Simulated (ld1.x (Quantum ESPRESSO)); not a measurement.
**phosphorus PAW: all-electron and pseudo phase curves**

| Item | Value |
| --- | --- |
| Element | P (Z = 15) |
| Generator | ld1.x (Quantum ESPRESSO) 7.5 |
| Type | PAW |
| Functional | revPBE |
| Relativity | scalar-relativistic |
| Frozen core | [Ne] |
| Valence charge | 5 |
| Reference configuration | 3s2 3p3 |
| Partial waves | 3s (bound): rcut 1.25, rcutus 1.35 bohr; 3s channel at 1.7 Ry: rcut 1.25, rcutus 1.35 bohr; 3p (bound): rcut 1.05, rcutus 1.35 bohr; 3p channel at 0.4 Ry: rcut 1.05, rcutus 1.35 bohr; 3d channel at 0.25 Ry: rcut 1.05, rcutus 1.45 bohr; 3d channel at 2.7 Ry: rcut 1.05, rcutus 1.45 bohr |
| Local potential | all-electron potential smoothed inside 1.05 bohr (lloc = -1) |
| Core correction | a·sin(br)/r model core, default radius (ld1.x builds one for every PAW set, though the input has nlcc=.false.) |
| Augmentation charge | PSQ, inside the norm-conserving radii |

The phase is arctan(r·u′/u) with u = r·R(r), unwrapped; energies in Ry, scanned from -3 to 5 Ry. A pole is an energy at which the radial function vanishes at the test radius. The pseudo phase is shifted by a multiple of π to meet the all-electron one at the reference energy, and phase errors are pseudo minus all-electron; the curves can meet again beyond the range given. Levels narrower than the energy grid can be missing from the lists of poles. Where the grid stepped over a known ghost or core level, its pole and its step of π were put in at the level’s energy.

For each channel, where are the poles, and over which energies does the pseudopotential scatter like the atom?

```csv
channel,radius (bohr),reference energy (Ry),"poles, all-electron","poles, pseudo",unbroken range about the reference energy with phases within 0.05 rad,phase error 1 Ry above the reference energy (rad)
s,1.60,-1.02,4.46,4.47,the whole range,+0.000
p,1.60,-0.40,none,-2.99,above -3.0,+0.001
d,1.60,0.25,none,none,the whole range,+0.000
```

Note: ghost states, extra bound levels that the all-electron valence spectrum of the same l lacks: s at -76.1 eV, p at -40.7 eV. A true bound ghost makes a file unfit for plane-wave use.

Phases in the d channel:

```csv
E (Ry),all-electron,pseudo
-3.00,1.229,1.229
-2.52,1.204,1.204
-2.04,1.172,1.173
-1.56,1.133,1.133
-1.08,1.080,1.080
-0.60,1.008,1.008
-0.12,0.904,0.904
0.36,0.743,0.743
0.84,0.478,0.479
1.32,0.056,0.056
1.80,-0.459,-0.458
2.28,-0.863,-0.862
2.76,-1.113,-1.113
3.24,-1.268,-1.268
3.72,-1.371,-1.371
4.20,-1.444,-1.444
4.68,-1.500,-1.501
```

The run behind this needed 2.6 s on one thread (processor not recorded).
